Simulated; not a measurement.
Zero-point energy: PBE against CCSD(T) for 6 alkali and alkaline-earth species (kcal/mol; each level at its own relaxed geometries; where no basis is named, def2-TZVP; correlated levels with the program's default frozen cores; DFT functionals carry a dispersion term only where D3 is named; B3LYP without a tag has the VWN-RPA local term).

```csv
species,quantity,PBE
"K(OH), singlet",harmonic zero-point energy,6.95
"[Be(Me)]+, singlet",harmonic zero-point energy,21.47
"MgHF, singlet",harmonic zero-point energy,4.19
"Li(Me), singlet",harmonic zero-point energy,20.34
"Li(OH), singlet",harmonic zero-point energy,7.99
"MgH2, singlet",harmonic zero-point energy,5.78
```

**Question.** In which direction, and by how much, should these PBE values differ from CCSD(T)?

**Answer.** Over these rows PBE lies above CCSD(T) in 0 and below it in 6. Mean signed difference -0.34 kcal/mol (median -0.26), mean absolute 0.34 kcal/mol. Range: -0.68 ([Be(Me)]+, singlet) to -0.11 (MgH2, singlet); the mean absolute value is 3.0 % of the mean CCSD(T) value.

| species | quantity | PBE | B3LYP/6-31G* | CCSD(T) | PBE − CCSD(T) |
|---|---|---|---|---|---|
| [Be(Me)]+, singlet | harmonic zero-point energy | 21.47 | 22.29 | 22.15 | -0.68 |
| Li(Me), singlet | harmonic zero-point energy | 20.34 | 21.18 | 20.90 | -0.56 |
| K(OH), singlet | harmonic zero-point energy | 6.95 | 7.16 | 7.29 | -0.33 |
| Li(OH), singlet | harmonic zero-point energy | 7.99 | 7.74 | 8.18 | -0.19 |
| MgHF, singlet | harmonic zero-point energy | 4.19 | 4.38 | 4.34 | -0.15 |
| MgH2, singlet | harmonic zero-point energy | 5.78 | 5.89 | 5.89 | -0.11 |

CCSD(T) is a level with limits of its own, so these are differences from it and not errors. Atoms up to krypton are treated without relativity. How the rows were picked: each rests on the lowest structure that CCSD(T) found for a species, here main-group singlets alone, and only if it has the bonds drawn (isomer and cluster sets apart). 8 such values of this class stand on points that pass the checks (modes over 15 cm⁻¹, clear bonding, no singlet with degenerate open orbitals and, where defined, T1 under 0.022 for singlets or 0.03 for open shells and <S²> within 0.1 of the pure value); d metals and atoms beyond krypton are not taken. For 6 of them PBE reaches like points (same bonds, angles within 12°, torsions within 30°, angle sums at three-coordinate atoms within 8°) that pass too; the other 2 are left out, so the spread may be understated. All of them are shown. Differences are taken before rounding.
